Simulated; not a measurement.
Cn I, 112 electrons, occupied as [Rn] 5f14 6d10 7s2 (a chosen configuration; the ground configuration is not known).

Method: scalar-relativistic Kohn-Sham, PBEsol, spin-polarised, spherical densities, finite nucleus; Fermi nuclear charge, rms radius 6.07 fm (estimated from 0.836 A^(1/3) + 0.57 fm); computed with a radial shooting solver on a logarithmic mesh with Libxc functionals.

Energy parts (eV):
part                       energy
total                 -1276178.27
kinetic                1688368.10
electron-nucleus      -3401200.24
Hartree                 454952.82
exchange-correlation    -18298.94

Orbitals (lengths in bohr, moments of r in powers of bohr):
orbital,occ.,eigenvalue (eV),<r>
1s,2,-192087.0,0.009812
2s,2,-39096.95,0.04120
2p,6,-29384.17,0.04156
3s,2,-10470.96,0.1076
3p,6,-7879.901,0.1173
3d,10,-6304.272,0.1083
4s,2,-2983.538,0.2295
4p,6,-2145.186,0.2578
4d,10,-1545.908,0.2663
4f,14,-989.3023,0.2528
5s,2,-768.7961,0.4530
5p,6,-489.6719,0.5246
5d,10,-271.6939,0.5921
6s,2,-135.7464,0.9270
5f,14,-72.5229,0.7095
6p,6,-61.2093,1.166
7s,2,-9.3184,2.452
6d,10,-8.1249,1.751

The highest occupied level is 6d at -8.125 eV. The density falls to 0.001 e/bohr^3 at r = 4.28 bohr.

Timing: the calculation behind this took 0.42 s of wall time on one thread (processor not recorded).
